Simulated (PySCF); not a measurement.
PySCF input for Si(OH)(NH2) (H3NOSi), SMILES N[Si]O (connectivity only; charge and spin as stated), neutral, multiplicity 1, r2SCAN/def2-TZVPD. Coordinates come from a r2SCAN-D4/def2-TZVP optimisation. The values are those of a single conformer.

```python
import numpy as np
from pyscf import gto, scf, dft, lo
from pyscf.data import radii
from pyscf.prop.polarizability import rks as pol

mol = gto.M(
    atom='''
    Si    0.64233139   -0.06077586    0.00000000
    O    -0.42177317   -1.33299706    0.00000000
    H    -1.37487510   -1.18618529    0.00000000
    N    -0.40151346    1.30541848    0.00000000
    H    -1.41386377    1.32280207    0.00000000
    H    -0.01912108    2.24029239    0.00000000
    ''',
    basis='def2-TZVPD',
    charge=0,
    spin=0,
    symmetry=True,
    max_memory=1600,
    verbose=4,
)
mf = dft.RKS(mol, xc='r2scan').density_fit(auxbasis='def2-universal-jkfit')
mf.grids.level = 4
mf.conv_tol = 1e-10
mf.max_cycle = 100
mf.kernel()
mf.analyze()

# [left out here: the lines that compute and print the populations, bond orders and multipoles]
```

Program output:

```
PySCF version 2.14.0

[INPUT] verbose = 4
[INPUT] num. atoms = 6
[INPUT] num. electrons = 32
[INPUT] charge = 0
[INPUT] spin (= nelec alpha-beta = 2S) = 0
[INPUT] symmetry True subgroup None
[INPUT] Mole.unit = angstrom
[INPUT] Symbol           X                Y                Z      unit          X                Y                Z       unit  Magmom
[INPUT]  1 Si     0.642331390000  -0.060775860000   0.000000000000 AA    1.213830408311  -0.114849730385   0.000000000000 Bohr   0.0
[INPUT]  2 O     -0.421773170000  -1.332997060000   0.000000000000 AA   -0.797035777990  -2.518999368250   0.000000000000 Bohr   0.0
[INPUT]  3 H     -1.374875100000  -1.186185290000   0.000000000000 AA   -2.598137394484  -2.241565331088   0.000000000000 Bohr   0.0
[INPUT]  4 N     -0.401513460000   1.305418480000   0.000000000000 AA   -0.758750474727   2.466883405146   0.000000000000 Bohr   0.0
[INPUT]  5 H     -1.413863770000   1.322802070000   0.000000000000 AA   -2.671815302745   2.499733629308   0.000000000000 Bohr   0.0
[INPUT]  6 H     -0.019121080000   2.240292390000   0.000000000000 AA   -0.036133604406   4.233539056047   0.000000000000 Bohr   0.0

nuclear repulsion = 102.861559742348
point group symmetry = Cs
symmetry origin: [-4.13377588e-09  5.90539395e-10  0.00000000e+00]
symmetry axis x: [ 1.0000000e+00 -9.4318467e-10  0.0000000e+00]
symmetry axis y: [9.4318467e-10 1.0000000e+00 0.0000000e+00]
symmetry axis z: [0. 0. 1.]
num. orbitals of irrep A' = 102
num. orbitals of irrep A" = 45
number of shells = 57
number of NR pGTOs = 209
number of NR cGTOs = 147
basis = def2-TZVPD
ecp = {}


[settings echo left out]
init E= -421.398050802414
HOMO (A') = -0.257285397485404  LUMO (A") = -0.0897882599216784  gap/eV = 4.55783
cycle= 1 E= -421.146169421165  delta_E= 0.252  |g|= 0.896  |ddm|= 1.77
HOMO (A") = -0.115684966268373  LUMO (A") = -0.0056071819184158  gap/eV = 2.99537
cycle= 2 E= -420.553231151296  delta_E= 0.593  |g|= 1.88  |ddm|= 1.47
[...]
MO #60 (A" #18), energy= 0.653217794219545 occ= 0
MO #61 (A' #43), energy= 0.653987883280433 occ= 0
MO #62 (A' #44), energy= 0.677178927426108 occ= 0
MO #63 (A' #45), energy= 0.729038097672579 occ= 0
MO #64 (A" #19), energy= 0.747038786551459 occ= 0
MO #65 (A' #46), energy= 0.775757007284205 occ= 0
MO #66 (A' #47), energy= 0.812773955333752 occ= 0
MO #67 (A' #48), energy= 0.862093706335926 occ= 0
MO #68 (A' #49), energy= 0.905869304251994 occ= 0
MO #69 (A' #50), energy= 0.931814168816194 occ= 0
MO #70 (A' #51), energy= 0.978352333057152 occ= 0
MO #71 (A' #52), energy= 1.01070080537547 occ= 0
MO #72 (A" #20), energy= 1.03228771511507 occ= 0
MO #73 (A" #21), energy= 1.06574361311852 occ= 0
MO #74 (A' #53), energy= 1.07108340121832 occ= 0
MO #75 (A' #54), energy= 1.11496233930653 occ= 0
MO #76 (A' #55), energy= 1.13931112793088 occ= 0
MO #77 (A" #22), energy= 1.18732222938796 occ= 0
MO #78 (A' #56), energy= 1.19869990265138 occ= 0
MO #79 (A" #23), energy= 1.22402508591102 occ= 0
MO #80 (A' #57), energy= 1.24093067572246 occ= 0
MO #81 (A' #58), energy= 1.28431749286693 occ= 0
MO #82 (A" #24), energy= 1.30111667084924 occ= 0
MO #83 (A" #25), energy= 1.34940629938677 occ= 0
MO #84 (A' #59), energy= 1.40429514714613 occ= 0
MO #85 (A" #26), energy= 1.47388812156116 occ= 0
MO #86 (A' #60), energy= 1.49449257586452 occ= 0
MO #87 (A' #61), energy= 1.54442080046174 occ= 0
MO #88 (A' #62), energy= 1.58470560819527 occ= 0
MO #89 (A" #27), energy= 1.62106596925679 occ= 0
MO #90 (A" #28), energy= 1.63011790234602 occ= 0
MO #91 (A' #63), energy= 1.66425959127673 occ= 0
MO #92 (A' #64), energy= 1.69713346053897 occ= 0
MO #93 (A' #65), energy= 1.80213724671252 occ= 0
MO #94 (A' #66), energy= 1.91651303595104 occ= 0
MO #95 (A' #67), energy= 1.94413327650803 occ= 0
MO #96 (A" #29), energy= 1.96616718849589 occ= 0
MO #97 (A" #30), energy= 1.98013944465344 occ= 0
MO #98 (A' #68), energy= 2.05704844152804 occ= 0
MO #99 (A" #31), energy= 2.11699921132789 occ= 0
MO #100 (A' #69), energy= 2.21411879506692 occ= 0
MO #101 (A" #32), energy= 2.247815516888 occ= 0
MO #102 (A' #70), energy= 2.26474398084733 occ= 0
MO #103 (A" #33), energy= 2.38728664436291 occ= 0
MO #104 (A' #71), energy= 2.46274389995784 occ= 0
MO #105 (A' #72), energy= 2.58286415947708 occ= 0
MO #106 (A' #73), energy= 2.59543608961812 occ= 0
MO #107 (A' #74), energy= 2.72774160234172 occ= 0
MO #108 (A' #75), energy= 2.80387697595516 occ= 0
MO #109 (A" #34), energy= 2.8294051990932 occ= 0
MO #110 (A' #76), energy= 2.83916636439735 occ= 0
MO #111 (A' #77), energy= 2.91980189840773 occ= 0
MO #112 (A' #78), energy= 3.02487357239161 occ= 0
MO #113 (A' #79), energy= 3.1365386425857 occ= 0
MO #114 (A' #80), energy= 3.2967870620589 occ= 0
MO #115 (A' #81), energy= 3.47338641514833 occ= 0
MO #116 (A' #82), energy= 3.59485969206284 occ= 0
MO #117 (A' #83), energy= 4.00070202734396 occ= 0
MO #118 (A" #35), energy= 4.14032779851663 occ= 0
MO #119 (A' #84), energy= 4.28470950584121 occ= 0
MO #120 (A" #36), energy= 4.34776154839196 occ= 0
MO #121 (A" #37), energy= 4.37662765477721 occ= 0
MO #122 (A' #85), energy= 4.53951977628252 occ= 0
MO #123 (A" #38), energy= 4.82394867240048 occ= 0
MO #124 (A" #39), energy= 4.91212650347373 occ= 0
MO #125 (A' #86), energy= 4.91468734731304 occ= 0
MO #126 (A' #87), energy= 5.09720981528632 occ= 0
MO #127 (A' #88), energy= 5.15359664572878 occ= 0
MO #128 (A" #40), energy= 5.23340412273704 occ= 0
MO #129 (A' #89), energy= 5.29169865350568 occ= 0
MO #130 (A' #90), energy= 5.32336206645898 occ= 0
MO #131 (A" #41), energy= 5.33962924447457 occ= 0
MO #132 (A' #91), energy= 5.47518575503582 occ= 0
MO #133 (A" #42), energy= 5.52078635855317 occ= 0
MO #134 (A' #92), energy= 5.58158699890069 occ= 0
MO #135 (A' #93), energy= 5.89855017588199 occ= 0
MO #136 (A" #43), energy= 6.17200536143938 occ= 0
MO #137 (A' #94), energy= 6.31326738489668 occ= 0
MO #138 (A" #44), energy= 6.52141385630672 occ= 0
MO #139 (A' #95), energy= 6.58410734011351 occ= 0
MO #140 (A' #96), energy= 6.65141630361644 occ= 0
MO #141 (A" #45), energy= 6.65429366159425 occ= 0
MO #142 (A' #97), energy= 6.81603318049578 occ= 0
MO #143 (A' #98), energy= 7.05739731541084 occ= 0
MO #144 (A' #99), energy= 7.23185982498678 occ= 0
MO #145 (A' #100), energy= 11.4241449654998 occ= 0
MO #146 (A' #101), energy= 32.1059579895213 occ= 0
MO #147 (A' #102), energy= 43.8195551042194 occ= 0
 ** Mulliken pop on meta-lowdin orthogonal AOs  **
 ** Mulliken pop  **
pop of  0 Si 1s           1.99998
pop of  0 Si 2s           1.99976
pop of  0 Si 3s           1.57905
pop of  0 Si 4s           0.01031
pop of  0 Si 5s           0.00068
pop of  0 Si 6s           0.00025
pop of  0 Si 2px          1.99990
pop of  0 Si 2py          1.99989
pop of  0 Si 2pz          1.99987
pop of  0 Si 3px          0.90858
pop of  0 Si 3py          0.40142
pop of  0 Si 3pz          0.41569
pop of  0 Si 4px          0.00322
pop of  0 Si 4py          0.00762
pop of  0 Si 4pz          0.00147
pop of  0 Si 5px          0.00090
pop of  0 Si 5py          0.00240
pop of  0 Si 5pz          0.00012
pop of  0 Si 6px          0.00012
pop of  0 Si 6py          0.00016
pop of  0 Si 6pz          0.00002
pop of  0 Si 3dxy         0.00770
pop of  0 Si 3dyz         0.01900
pop of  0 Si 3dz^2        0.01137
pop of  0 Si 3dxz         0.00866
pop of  0 Si 3dx2-y2      0.00583
pop of  0 Si 4dxy         0.00205
pop of  0 Si 4dyz         0.00029
pop of  0 Si 4dz^2        0.00019
pop of  0 Si 4dxz         0.00009
pop of  0 Si 4dx2-y2      0.00187
pop of  0 Si 5dxy         0.00166
pop of  0 Si 5dyz         0.00072
pop of  0 Si 5dz^2        0.00047
pop of  0 Si 5dxz         0.00019
pop of  0 Si 5dx2-y2      0.00028
pop of  0 Si 4f-3         0.00021
pop of  0 Si 4f-2         0.00037
pop of  0 Si 4f-1         0.00008
pop of  0 Si 4f+0         0.00040
pop of  0 Si 4f+1         0.00026
pop of  0 Si 4f+2         0.00003
pop of  0 Si 4f+3         0.00022
pop of  1 O 1s            1.99995
pop of  1 O 2s            1.64193
pop of  1 O 3s            0.00181
pop of  1 O 4s            0.00229
pop of  1 O 5s            0.00191
pop of  1 O 6s            0.00052
pop of  1 O 2px           1.41570
pop of  1 O 2py           1.80228
pop of  1 O 2pz           1.81823
pop of  1 O 3px           0.00300
pop of  1 O 3py           0.00334
pop of  1 O 3pz           0.00323
pop of  1 O 4px           0.00099
pop of  1 O 4py           0.00142
pop of  1 O 4pz           0.00125
pop of  1 O 5px           0.00026
pop of  1 O 5py           0.00053
pop of  1 O 5pz           0.00114
pop of  1 O 3dxy          0.00362
pop of  1 O 3dyz          0.00259
pop of  1 O 3dz^2         0.00264
pop of  1 O 3dxz          0.00015
pop of  1 O 3dx2-y2       0.00268
pop of  1 O 4dxy          0.00064
pop of  1 O 4dyz          0.00056
pop of  1 O 4dz^2         0.00079
pop of  1 O 4dxz          0.00031
pop of  1 O 4dx2-y2       0.00030
pop of  1 O 5dxy          0.00017
pop of  1 O 5dyz          0.00019
pop of  1 O 5dz^2         0.00041
pop of  1 O 5dxz          0.00042
pop of  1 O 5dx2-y2       0.00043
pop of  1 O 4f-3          0.00016
pop of  1 O 4f-2          0.00005
pop of  1 O 4f-1          0.00012
pop of  1 O 4f+0          0.00015
pop of  1 O 4f+1          0.00028
pop of  1 O 4f+2          0.00004
pop of  1 O 4f+3          0.00043
pop of  2 H 1s            0.65242
pop of  2 H 2s            0.00621
pop of  2 H 3s            0.00533
pop of  2 H 2px           0.00101
pop of  2 H 2py           0.00223
pop of  2 H 2pz           0.00240
pop of  2 H 3px           0.00030
pop of  2 H 3py           0.00081
pop of  2 H 3pz           0.00002
pop of  3 N 1s            1.99993
pop of  3 N 2s            1.34812
pop of  3 N 3s            0.00155
pop of  3 N 4s            0.00397
pop of  3 N 5s            0.00176
pop of  3 N 6s            0.00035
pop of  3 N 2px           1.27198
pop of  3 N 2py           1.33356
pop of  3 N 2pz           1.69403
pop of  3 N 3px           0.00115
pop of  3 N 3py           0.00092
pop of  3 N 3pz           0.01518
pop of  3 N 4px           0.00090
pop of  3 N 4py           0.00112
pop of  3 N 4pz           0.00006
pop of  3 N 3dxy          0.00087
pop of  3 N 3dyz          0.00008
pop of  3 N 3dz^2         0.00272
pop of  3 N 3dxz          0.00010
pop of  3 N 3dx2-y2       0.00075
pop of  3 N 4dxy          0.00023
pop of  3 N 4dyz          0.00007
pop of  3 N 4dz^2         0.00047
pop of  3 N 4dxz          0.00016
pop of  3 N 4dx2-y2       0.00083
pop of  3 N 5dxy          0.00070
pop of  3 N 5dyz          0.00057
pop of  3 N 5dz^2         0.00063
pop of  3 N 5dxz          0.00036
pop of  3 N 5dx2-y2       0.00044
pop of  3 N 4f-3          0.00014
pop of  3 N 4f-2          0.00003
pop of  3 N 4f-1          0.00044
pop of  3 N 4f+0          0.00047
pop of  3 N 4f+1          0.00043
pop of  3 N 4f+2          0.00001
pop of  3 N 4f+3          0.00095
pop of  4 H 1s            0.76285
pop of  4 H 2s            0.00464
pop of  4 H 3s            0.00356
pop of  4 H 2px           0.00089
pop of  4 H 2py           0.00015
pop of  4 H 2pz           0.00406
pop of  4 H 3px           0.00023
pop of  4 H 3py           0.00065
pop of  4 H 3pz           0.00134
pop of  5 H 1s            0.73884
pop of  5 H 2s            0.00449
pop of  5 H 3s            0.00362
pop of  5 H 2px           0.00017
pop of  5 H 2py           0.00074
pop of  5 H 2pz           0.00423
pop of  5 H 3px           0.00068
pop of  5 H 3py           0.00019
pop of  5 H 3pz           0.00160
 [note: PySCF takes these on meta-Lowdin orbitals]
 ** Mulliken atomic charges  **
charge of    0Si =      0.60662
charge of    1O =     -0.71692
charge of    2H =      0.32928
charge of    3N =     -0.68604
charge of    4H =      0.22164
charge of    5H =      0.24542
Dipole moment(X, Y, Z, Debye): -2.47452,  1.96949,  0.00000
Mulliken charges [ 0.1496 -0.4181  0.2805 -0.3675  0.1833  0.1722] spin [0. 0. 0. 0. 0. 0.]
lowdin charges [ 0.5018 -0.3543  0.0274 -0.1944  0.0205 -0.001 ] spin [0. 0. 0. 0. 0. 0.]
meta_lowdin charges [ 0.6066 -0.7169  0.3293 -0.686   0.2216  0.2454] spin [0. 0. 0. 0. 0. 0.]
IAO charges [ 0.6965 -0.7663  0.3472 -0.8183  0.2575  0.2833] spin [0. 0. 0. 0. 0. 0.]
bond order Si1-O2: Mayer 0.997, Wiberg (Lowdin) 2.035
bond order Si1-H3: Mayer 0.085, Wiberg (Lowdin) 0.191
bond order O2-H3: Mayer 0.878, Wiberg (Lowdin) 1.238
bond order Si1-N4: Mayer 1.354, Wiberg (Lowdin) 1.739
bond order O2-N4: Mayer 0.052, Wiberg (Lowdin) 0.379
bond order Si1-H5: Mayer 0.023, Wiberg (Lowdin) 0.176
bond order N4-H5: Mayer 0.970, Wiberg (Lowdin) 1.099
bond order Si1-H6: Mayer 0.016, Wiberg (Lowdin) 0.210
bond order N4-H6: Mayer 0.989, Wiberg (Lowdin) 1.115
bond order H5-H6: Mayer -0.002, Wiberg (Lowdin) 0.131
dipole / D [-2.4745  1.9695  0.    ] traceless quadrupole (Buckingham) / D A [[ 1.9101  0.8894  0.    ]
 [ 0.8894  0.5704  0.    ]
 [ 0.      0.     -2.4805]]
ESP charges [ 0.0778 -0.4856  0.4106 -0.5802  0.2837  0.2939]
Isotropic polarizability 46.7393507925
Polarizability anisotropy 9.56213425131
 [note: both in bohr^3; PySCF takes this anisotropy from the diagonal elements only. The tensor has xy = -1.83 in this frame, so the full, frame-independent anisotropy is larger]
```

The run converged.

Cost: very roughly 70 core-seconds.
